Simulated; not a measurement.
The antimony ion Sb2+, 49 electrons, occupied as [Kr] 4d10 5s2 4f1 (not the ground configuration).

All-electron calculation, scalar-relativistic Kohn-Sham, PBEsol, spin-unpolarised, spherical densities, point nucleus. Program: a radial shooting solver on a logarithmic mesh with Libxc functionals.

Energy parts (hartree):
part                        energy
total                  -6477.14279
kinetic                 6774.12555
electron-nucleus      -15627.64292
Hartree                 2542.94025
exchange-correlation    -166.56568

Orbitals (lengths in bohr, moments of r in powers of bohr; r(max) is where P^2 peaks; r(90%) holds 90 % of the orbital's charge):
| orbital | occ. | eigenvalue (hartree) | r(max) | <1/r> | r(90%) |
|---|---|---|---|---|---|
| 1s | 2 | -1114.016 | 0.01835 | 54.30 | 0.0511 |
| 2s | 2 | -170.2599 | 0.1037 | 12.41 | 0.190 |
| 2p | 6 | -152.9644 | 0.08306 | 11.91 | 0.174 |
| 3s | 2 | -34.05963 | 0.3001 | 4.420 | 0.486 |
| 3p | 6 | -28.42240 | 0.2935 | 4.207 | 0.494 |
| 3d | 10 | -19.81443 | 0.2442 | 3.976 | 0.481 |
| 4s | 2 | -6.31158 | 0.7224 | 1.760 | 1.14 |
| 4p | 6 | -4.58383 | 0.7621 | 1.603 | 1.25 |
| 4d | 10 | -2.07216 | 0.8462 | 1.302 | 1.57 |
| 4f | 1 | -0.23485 | 4.555 | 0.2507 | 7.63 |
| 5s | 2 | -1.21008 | 1.816 | 0.6370 | 2.94 |
| 5p | 0 | -0.84747 | 2.109 | 0.5335 | 3.51 |
| 6s | 0 | -0.42862 | 4.416 | 0.2742 | 6.57 |

The highest occupied level is 4f at -6.391 eV. The configuration is held as typed, so some empty levels lie below it. The density falls to 0.001 e/bohr^3 at r = 4.24 bohr. Summed over all electrons, <r^2> = 59.00 bohr^2, which gives a Langevin (diamagnetic) susceptibility term of -46.7 x 10^-6 cm^3/mol.

Cost: the run behind this took 0.19 s on one thread (processor not recorded).
